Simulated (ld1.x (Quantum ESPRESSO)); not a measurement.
# Configuration tests for curium (TM)

| Quantity | Value |
| --- | --- |
| Element | Cm |
| Generator | ld1.x (Quantum ESPRESSO) 7.5 |
| Type | norm-conserving Troullier–Martins (Kleinman–Bylander form) |
| Functional | PBE |
| Relativity | scalar-relativistic |
| Frozen core | [Xe] 4f14 5d10 6s2 |
| Valence charge | 16 |
| Reference configuration | 5f7 6p6 6d1 7s2 7p0 |
| Partial waves | 7s (bound): rc 2.90 bohr; 6p (bound): rc 2.70 bohr; 6d (bound): rc 2.40 bohr; 5f (bound): rc 1.05 bohr |
| Local potential | all-electron potential smoothed inside 0.90 bohr (lloc = -2) |
| Core correction | Bessel-smoothed model core, default radius (core density twice the valence density) |

Energies are relative to the spin-unpolarised reference configuration 5f7 6p6 6d1 7s2 7p0; without spin polarisation the order of configurations can differ from experiment. Not all tests gave a result: 1 of 7 tests not solved or not reliable. Left out of the table: 5f7 6p6 6d1 7s0 7p1 (solver errors, printed error -2.1 eV).

```
valence configuration  charge  ΔE all-electron (eV)  error AE − PS (meV)
  5f7 6p6 6d1 7s1 7p0      +1                 7.141                 -6.0
  5f7 6p6 6d0 7s0 7p0      +3                38.710                  -41
  5f8 6p6 6d0 7s1 7p0      +1                 3.012                 -214
  5f7 6p6 6d0 7s2 7p0      +1                 5.200                 +2.6
  5f6 6p6 6d0 7s0 7p0      +4                77.059                 +197
```

Task: What are ΔE and the potential's error for 5f7 6p6 6d1 7s0 7p0?

Result: ΔE = 19.973 eV all-electron; the error (AE − PS) is -31 meV.

Note: ghost states, extra bound levels that the all-electron valence spectrum of the same l lacks: s at -432.5 eV, p at -117.5 eV, s at -105.2 eV, d at -25.8 eV. A true bound ghost makes a file unfit for plane-wave use.

Timing: the run behind this took 3.2 s on one thread (processor not recorded).
